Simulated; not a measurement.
Reactions of C4H6S, SMILES `C=CC(C)=S`.

Gas-phase electronic energies from the program, PBE0-D4/def2-TZVP geometries. CCSD(T)/CBS is the MP2 limit (def2-TZVPP, def2-QZVPP) plus CCSD(T) − MP2 in def2-TZVPP, frozen cores. This one scheme is used for every species. Functionals use def2-TZVPP. For Se outer-core shells are correlated without core-valence functions, which leaves a few kJ/mol of doubt a bond. Scalar relativity is left out up to krypton. One conformer a species, not always the lowest.

```csv
reaction,ωB97X-V (kJ/mol),PBE0-D4 (kJ/mol),PBE-D4 (kJ/mol),B2PLYP (kJ/mol)
`C=CC(C)=S` + `CBO` → `C=COBC` + `CC=S`,65,71,70,69
`C=CC(C)=S` + `FC(F)(F)S` → `C=CSC(F)(F)F` + `CC=S`,31,33,30,33
`C=CC(C)=S` + H₂Se → `CC(=S)[SeH]` + ethylene,15,12,6,9
`C=CC(C)=S` + CH₃NH₂ → `CNC(C)=S` + ethylene,-47,-46,-46,-42
`C=CC(C)=S` + `CCCN` → `CCCNC` + `C=CC=S`,40,40,39,38
`C=CC(C)=S` + `CB(C)S` → `CSB(C)C` + `C=CC=S`,22,19,17,18
```

(1) Give the CCSD(T)/CBS values in the same order. (Estimate.)

Largest T1 diagnostic: 0.017, for `C=CC(C)=S`.

## Answers

(1) Computed: 72, 33, 11, -37, 41, 19 kJ/mol.

Wall times of runs on species here: CCSD(T)/def2-TZVPP single point (16 runs), 1.4 s to 5.9 min each. They ran on 2 to 4 threads of various AMD EPYC, Arm Neoverse and Intel Xeon processors (where recorded), plus one NVIDIA H100 GPU for one of the runs. Some shared hosts and GPUs; development build.
